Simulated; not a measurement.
Reactions of `CCCBO`.

Gas-phase electronic energies from the program, PBE0-D4/def2-TZVP geometries. CBS: MP2 limit from def2 TZ/QZ plus the TZ coupled-cluster correction, frozen cores. This one scheme is used for every species. DFT in def2-TZVPP. Each species was taken in one conformer, which may not be the lowest.

| reaction | CCSD(T)/CBS(def2) (kJ/mol) |
| --- | --- |
| `CCCBO` → `CCB(C)O` | ? |
| `CCCBO` + `BN` → `CCCBN` + `BO` | 13 |
| `CCCBO` + H₂S → `CCCBS` + H₂O | 44 |
| `CCCBO` + CH₃OH → `CCOC` + `CBO` | 18 |
| `CCCBO` + `[OH][AlH2]` → `CC[O][AlH2]` + `CBO` | ? |
| `CCCBO` + H₂ → `CCBO` + CH₄ | -62 |
| `CCCBO` + `COCF` → `OBOCF` + `CCCC` | ? |
| `CCCBO` + H–F → `OBF` + `CCC` | -147 |
| `CCCBO` + `[CH3][Al]([AlH2])[SiH3]` → `CCC[BH][AlH2]` + `[CH3][Al]([OH])[SiH3]` | 34 |
| `CCCBO` + NH₃ → `CCCBN` + H₂O | 9 |

(1) Fill in the missing values. (Estimate.)

Largest T1 diagnostic: 0.014, for `BO`.

Results:

(1) The program gave: `CCCBO` → `CCB(C)O`: -47.9 kJ/mol; `CCCBO` + `[OH][AlH2]` → `CC[O][AlH2]` + `CBO`: +39.2 kJ/mol; `CCCBO` + `COCF` → `OBOCF` + `CCCC`: -171.2 kJ/mol.

Wall-clock times of runs on species here (2 to 15 atoms): PBE0-D4/def2-TZVPP single point (26 runs), 0.05 to 5.5 s each; PBE0-D4/def2-TZVP vibrational analysis (22 runs), 0.15 s to 5.2 min each. They ran on 2 to 4 threads of various AMD EPYC, Arm Neoverse and Intel Xeon processors (where recorded). Some hosts were shared, and the program was a development build.
